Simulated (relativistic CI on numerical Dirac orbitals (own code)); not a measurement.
# Inner-shell lines of Ac⁵⁵⁺

Method of calculation: Dirac-Coulomb-Breit CI, orbitals from a KLI potential per configuration, model QED (radiative potential, 1s self-energy scaled to tabulated hydrogen-like ionisation energies), unscaled Slater integrals (own radial code, finite nucleus).

Configurations in the expansion (outside the closed core 1s2 2s2 3s2 3p6 3d10): 2p6 4s2 4p4, 2p5 4s2 4p4 4d, 2p5 4s2 4p4 5s, 2p5 4s2 4p4 5d, 2p6 4s 4p5, 2p5 4s 4p5 4d, 2p5 4s 4p5 5d. Levels of other configurations are missing.

The table holds the strongest lines. The upper levels have an inner-shell vacancy. Auger decay, open to those above the ionisation limit, is not computed, and radiative decays to configurations outside the model are missing too. Absolute energies can be off by a few tenths of a per cent, so close lines can change order. LS names give the leading component, which can be well under half, for lower levels too. Brackets number the levels in order of energy.

```csv
λ (Å),Upper,Lower,A (s⁻¹),gA (s⁻¹)
0.784419,2p5 4s2 4p4 4d 3D°_3 [36],2p6 4s2 4p4 3P_2 [1],1.10e+15,7.73e+15
0.784288,2p5 4s 4p5 4d 3D_2 [149],2p6 4s 4p5 1P°_1 [6],5.92e+14,2.96e+15
0.78422,2p5 4s 4p5 4d 3D_3 [139],2p6 4s 4p5 3P°_2 [5],1.01e+15,7.07e+15
0.784144,2p5 4s2 4p4 4d 3D°_2 [89],2p6 4s2 4p4 3P_1 [3],1.18e+15,5.92e+15
0.784073,2p5 4s2 4p4 4d 1F°_3 [94],2p6 4s2 4p4 1D_2 [4],1.24e+15,8.69e+15
0.784042,2p5 4s2 4p4 4d 3P°_2 [40],2p6 4s2 4p4 3P_2 [1],5.29e+14,2.64e+15
0.783963,2p5 4s2 4p4 4d 3P°_1 [47],2p6 4s2 4p4 1S_0 [2],7.11e+14,2.13e+15
0.783959,2p5 4s 4p5 4d 3P_1 [152],2p6 4s 4p5 1P°_1 [6],6.15e+14,1.84e+15
0.783883,2p5 4s 4p5 4d 3D_2 [153],2p6 4s 4p5 1P°_1 [6],6.20e+14,3.10e+15
0.78385,2p5 4s2 4p4 4d 3S°_1 [93],2p6 4s2 4p4 3P_1 [3],9.87e+14,2.96e+15
0.783837,2p5 4s2 4p4 4d 1D°_2 [96],2p6 4s2 4p4 1D_2 [4],1.00e+15,5.00e+15
0.783836,2p5 4s 4p5 4d 3P_2 [143],2p6 4s 4p5 3P°_2 [5],1.08e+15,5.39e+15
0.783585,2p5 4s2 4p4 4d 1P°_1 [45],2p6 4s2 4p4 3P_2 [1],7.33e+14,2.20e+15
0.78337,2p5 4s2 4p4 4d 3P°_2 [46],2p6 4s2 4p4 3P_2 [1],4.86e+14,2.43e+15
0.727727,2p5 4s2 4p4 5d 3D°_3 [249],2p6 4s2 4p4 3P_2 [1],3.21e+14,2.25e+15
0.727655,2p5 4s2 4p4 5d 3P°_2 [250],2p6 4s2 4p4 3P_2 [1],4.88e+14,2.44e+15
0.727617,2p5 4s2 4p4 5d 3P°_1 [251],2p6 4s2 4p4 3P_2 [1],5.76e+14,1.73e+15
0.727272,2p5 4s 4p5 5d 3D_3 [356],2p6 4s 4p5 3P°_2 [5],2.98e+14,2.09e+15
0.727246,2p5 4s 4p5 5d 1D_2 [369],2p6 4s 4p5 1P°_1 [6],4.84e+14,2.42e+15
0.727226,2p5 4s 4p5 5d 3P_2 [357],2p6 4s 4p5 3P°_2 [5],3.99e+14,2.00e+15
0.727091,2p5 4s2 4p4 5d 1F°_3 [312],2p6 4s2 4p4 1D_2 [4],3.89e+14,2.72e+15
0.727066,2p5 4s2 4p4 5d 1D°_2 [313],2p6 4s2 4p4 1D_2 [4],4.21e+14,2.10e+15
0.653658,2p5 4s 4p5 4d 5P_1 [463],2p6 4s 4p5 3P°_2 [5],7.77e+14,2.33e+15
0.653586,2p5 4s2 4p4 4d 3P°_2 [413],2p6 4s2 4p4 3P_2 [1],8.15e+14,4.07e+15
0.653569,2p5 4s2 4p4 4d 3P°_1 [414],2p6 4s2 4p4 3P_2 [1],7.97e+14,2.39e+15
0.653495,2p5 4s2 4p4 4d 3D°_1 [417],2p6 4s2 4p4 1S_0 [2],8.63e+14,2.59e+15
0.653476,2p5 4s2 4p4 4d 3D°_3 [415],2p6 4s2 4p4 3P_2 [1],9.09e+14,6.37e+15
0.653458,2p5 4s 4p5 4d 3P_2 [466],2p6 4s 4p5 3P°_2 [5],8.54e+14,4.27e+15
0.653452,2p5 4s2 4p4 4d 3P°_1 [435],2p6 4s2 4p4 3P_1 [3],6.90e+14,2.07e+15
0.653447,2p5 4s 4p5 4d 3F_2 [472],2p6 4s 4p5 1P°_1 [6],8.94e+14,4.47e+15
0.653445,2p5 4s 4p5 4d 3D_1 [473],2p6 4s 4p5 1P°_1 [6],8.77e+14,2.63e+15
0.653393,2p5 4s2 4p4 4d 1F°_3 [437],2p6 4s2 4p4 1D_2 [4],9.13e+14,6.39e+15
0.653391,2p5 4s 4p5 4d 3D_3 [467],2p6 4s 4p5 3P°_2 [5],9.03e+14,6.32e+15
0.653298,2p5 4s2 4p4 4d 3D°_2 [436],2p6 4s2 4p4 3P_1 [3],5.90e+14,2.95e+15
0.652864,2p5 4s2 4p4 4d 3P°_2 [440],2p6 4s2 4p4 1D_2 [4],5.45e+14,2.72e+15
```

Run time: the calculation behind this took 1.5 s (wall time) on one thread (processor not recorded).
